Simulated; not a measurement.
Isolated molecules relaxed with PBE0-D4/def2-TZVP; ΔE leaves out vibrations. CCSD(T)/CBS adds triple-zeta CCSD(T) − MP2 to the extrapolated MP2 energy (def2 sets, frozen cores). This one scheme is used for every species. DFT in def2-TZVPP. B3LYP here is the variant with VWN-RPA as its local correlation; programs differ in this. Each species was taken in one conformer, which may not be the lowest.

Consider the hydrogenolysis of a B–F bond: `CCOB(F)Cl` + H₂ → `CCOBCl` + H–F.

`CCOB(F)Cl`:

Z-matrix (Å, degrees):
```
C
C 1 1.508
H 1 1.092 2 110.9
H 1 1.092 2 109.9 3 -119.5
H 1 1.091 2 110.7 3 120.7
O 2 1.425 1 110.8 3 -64.1
H 2 1.091 1 111.0 3 178.7
H 2 1.093 1 111.1 3 58.1
B 6 1.333 2 125.0 1 91.7
F 9 1.320 6 118.6 2 -178.6
Cl 9 1.767 6 123.8 2 1.6
```

H₂:

Z-matrix (Å, degrees):
```
H
H 1 0.746
```

`CCOBCl`:

Cartesian coordinates in Å:
```
C -1.395 -0.273 0.592
C -0.291 0.656 0.153
O 0.974 0.020 0.309
B 1.740 -0.284 -0.739
Cl 3.275 -1.087 -0.446
H -2.360 0.237 0.528
H -1.242 -0.592 1.624
H -1.433 -1.161 -0.042
H -0.270 1.555 0.774
H -0.424 0.963 -0.889
H 1.426 -0.033 -1.865
```

H–F:

```xyz
2

F     0.216   -0.406    0.004
H    -0.216    0.406   -0.004
```

Task: Is it downhill or uphill in electronic energy at CCSD(T)/CBS, and by how much? (Estimate.)

Result: Computed: Uphill: ΔE = +111.6 kJ/mol.

Task: What do these levels give: LDA (SPW92), PBE-D4, r2SCANh-D4, r2SCAN0-D4, ωB97X-V, revPBE, B3LYP, BHLYP, LC-ωPBE, CCSD(T)/def2-SVP, MP2/def2-TZVPP, SCS-MP2/def2-QZVPP? (An estimate is asked.)

Result: The calculation gave: LDA (SPW92) 122.8, PBE-D4 115.6, r2SCANh-D4 125.0, r2SCAN0-D4 122.9, ωB97X-V 118.5, revPBE 107.7, B3LYP 114.4, BHLYP 116.3, LC-ωPBE 113.5, CCSD(T)/def2-SVP 132.5, MP2/def2-TZVPP 116.1, SCS-MP2/def2-QZVPP 112.8 kJ/mol.

Task: What do rigid-rotor, harmonic-oscillator terms from PBE0-D4/def2-TZVP frequencies (298.15 K, 1 bar) make of the CCSD(T)/CBS value? (An estimate is asked.)

Result: The calculation gave: ΔZPE = +12.8 kJ/mol, ΔH = +123.1 kJ/mol, ΔS = 28 J/(mol·K), ΔG = +114.8 kJ/mol.

Largest T1 diagnostic among the species: 0.012.

At CCSD(T), def2-SVP lies +21.0 kJ/mol from the extrapolated value and def2-TZVPP +2.9 kJ/mol. Leaving LDA and LC-ωPBE aside and taking each functional with its dispersion term where it has one, the values, not all of them listed here, spread over 13.8 kJ/mol, from HSE06-D4 to B97M-V. LDA lies +10.6 kJ/mol from PBE without D4.

Wall-clock times of runs on species here (2 to 11 atoms): CCSD(T)/def2-QZVPP single point (2 runs), 0.15 to 0.75 s each on 2 threads; PBE0-D4/def2-TZVPP single point (4 runs), 0.05 to 2.8 s each on 2 to 4 threads; r2SCANh-D4/def2-TZVPP single point (4 runs), 0.2 to 4.4 s each on 2 to 4 threads; wB97X-V/def2-TZVPP single point (4 runs), 0.15 to 6 s each on 2 to 4 threads; MP2/def2-QZVPP single point (2 runs), 17 to 23 s each on 4 threads; PBE0-D4/def2-TZVP vibrational analysis (4 runs), 0.15 s to 2.6 min each on 2 to 4 threads. They ran on AMD EPYC 7B13 or Intel Xeon Platinum 8581C (where recorded). Some hosts were shared, so the times are rough. The program was a development build.
